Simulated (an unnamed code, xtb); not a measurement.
One start, two levels: C2H8Al2, drawn as [CH3][AlH][CH2][AlH2].

```xyz
12

C      0.4115     0.0068    -1.1720
Al    -0.2582     0.0227     0.7020
C      0.0310    -1.5643     1.8673
Al    -0.0424     1.7351    -2.0484
H     -0.0646    -0.8272    -1.7273
H      1.5124    -0.1302    -1.1696
H     -1.0253     1.3024     1.2712
H      0.6272    -1.2674     2.7545
H      0.5771    -2.3444     1.2982
H     -0.9498    -1.9643     2.1968
H      0.7588     3.0317    -1.5730
H     -1.5775     1.9991    -2.3992
```
Charge 0, spin multiplicity 1.

With GFN2-xTB as run in xtb 6.7.1 the first stationary point (saddle of order 2, 65i, 45i cm⁻¹; Cs, probably held by the symmetry of the start) lies 10.3 kcal/mol below the start and has already rearranged (formed Al2–Al4); after following the 65i cm⁻¹ mode down by a further 0.57 kcal/mol, it keeps these bonds; point group C1.

Task: What does PBE0/def2-TZVP, restricted (unnamed code) give from the same start?

Result: A different structure: the first stationary point (first-order saddle, 42i cm⁻¹; Cs, probably held by the symmetry of the start) lies 6.68 kcal/mol below the start; after following the imaginary mode down by a further 1.33 kcal/mol, the intended bonds are there; point group C1.
Bonds (Å): C1–Al2 1.944, C1–Al4 1.934, C1–H5 1.097, C1–H6 1.098, Al2–C3 1.954, Al2–H7 1.594, C3–H8 1.095, C3–H9 1.093, C3–H10 1.096, Al4–H11 1.591, Al4–H12 1.590; angles (°): Al2–C1–Al4 118.5, Al2–C1–H5 106.7, Al2–C1–H6 106.9, Al4–C1–H5 107.4, Al4–C1–H6 107.2, H5–C1–H6 110.0, C1–Al2–C3 122.0, C1–Al2–H7 118.5, C3–Al2–H7 119.5, Al2–C3–H8 110.8, Al2–C3–H9 113.5, Al2–C3–H10 110.6, H8–C3–H9 107.9, H8–C3–H10 106.0 (the first ones only).  Bonds are judged by distance (1.2 times the sum of covalent radii, 1.32 for bridging hydrogen, 1.5 where pieces are held stiffly; atoms across a flat four-ring of two O, N, S or halogen bridges, and doubly bridged s-block atoms, are not joined).
